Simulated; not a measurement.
Species: Al+. Configuration: [Ne] 3s2.

Method: scalar-relativistic Kohn-Sham, exchange-only LDA, spin-polarised, spherical densities, point nucleus; computed with a radial shooting solver on a logarithmic mesh with Libxc functionals.

Energy parts (eV):
part                  energy
total              -6547.630
kinetic             6570.095
electron-nucleus  -15634.889
Hartree             2961.603
exchange            -444.439

Orbitals (lengths in bohr, moments of r in powers of bohr):
[
 {"orbital": "1s", "occ.": "2", "eigenvalue (eV)": "-1510.461", "<r>": "0.1206"},
 {"orbital": "2s", "occ.": "2", "eigenvalue (eV)": "-114.0387", "<r>": "0.6295"},
 {"orbital": "2p", "occ.": "6", "eigenvalue (eV)": "-76.2681", "<r>": "0.6052"},
 {"orbital": "3s", "occ.": "2", "eigenvalue (eV)": "-13.7824", "<r>": "2.398"},
 {"orbital": "3p", "occ.": "0", "eigenvalue (eV)": "-8.1473", "<r>": "2.965"},
 {"orbital": "4s", "occ.": "0", "eigenvalue (eV)": "-3.3595", "<r>": "6.570"}
]

The highest occupied level is 3s at -13.782 eV. Summed over all electrons, <r^2> = 17.10 bohr^2, which gives a Langevin (diamagnetic) susceptibility term of -13.5 x 10^-6 cm^3/mol.

The calculation behind this took 0.09 s of wall time on one thread (processor not recorded).
